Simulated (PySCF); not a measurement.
## Gas-phase XPS of CH9B6N, computed

Species: CH9B6N.
Structure used (PBE0-D3(BJ)/def2-SVP), in Å, numbered top down from 1:
```
atom  x, y, z in Å
B1    -1.001   -1.255   -0.118
B2    -1.207    0.184    0.843
B3     0.887    0.564   -1.036
B4     0.007    1.395    0.296
B5     0.434   -0.297    0.431
B6     0.216   -1.036   -1.208
H7    -1.467   -2.250    0.361
H8    -1.793    0.290    1.881
H9     1.932    0.967   -1.458
H10    0.423    2.314    0.939
C11    1.460   -0.794    1.474
N12    2.229   -1.174    2.253
H13    0.922   -1.821   -1.775
H14   -1.936   -0.294   -0.174
H15   -1.300    1.445    0.287
H16    0.102    1.697   -0.973
H17    0.065    0.063   -1.964
```

The calculation used delta-SCF UKS SCAN, pcX-2 on the ionised atom, pcseg-1 elsewhere, spin-free X2C in PySCF. Vertical ΔSCF values, vacuum level as zero.

**Question.** Give the core binding energies atom by atom.

**Answer.** 
| atom(s) | environment | level | binding energy (eV) | above the level's lowest (eV) | count |
| --- | --- | --- | --- | --- | --- |
| B1/B6 | boron bonded to 3 B and 2 H | B 1s | 195.46 | 0.00 | 2 |
| B2/B3 | boron bonded to 3 B and 3 H | B 1s | 196.89 | +1.43 | 2 |
| B4 | boron bonded to 3 B and 3 H | B 1s | 196.78 | +1.32 | 1 |
| B5 | boron bonded to 5 B and C | B 1s | 196.32 | +0.86 | 1 |
| C11 | carbon bonded to B and N | C 1s | 291.37 | 0.00 | 1 |
| N12 | nitrogen bonded to C | N 1s | 404.46 | 0.00 | 1 |

Lowest listed B 1s: B1/B6, bonded to 2 H and 3 B. Highest, 1.43 eV above it: B2/B3, bonded to 3 H and 3 B. The widest gap between neighbouring values is 0.86 eV, between 195.46 and 196.32 eV.

**Question.** Which effective nuclear charge Zeff reproduces each element's mean 1s value in the hydrogen-like formula E = 13.606 eV × Zeff²?

**Answer.** B (Z = 5): mean 196.3 eV, Zeff = 3.80, Z − Zeff = 1.20; C (Z = 6): mean 291.4 eV, Zeff = 4.63, Z − Zeff = 1.37; N (Z = 7): mean 404.5 eV, Zeff = 5.45, Z − Zeff = 1.55. Means run over the listed sites, weighted by atom count.

Atoms equivalent by their bonding share one computed value, that of the first of them. Isolated species at its PBE0-D3(BJ)/def2-SVP geometry, gas phase.

Time and hardware: the PySCF run behind this (17 atoms in its input) took 78 s of wall time on one thread of Intel Xeon Platinum 8488C, with a peak memory of 0.75 GiB. The host was shared with other jobs, which can slow a run.
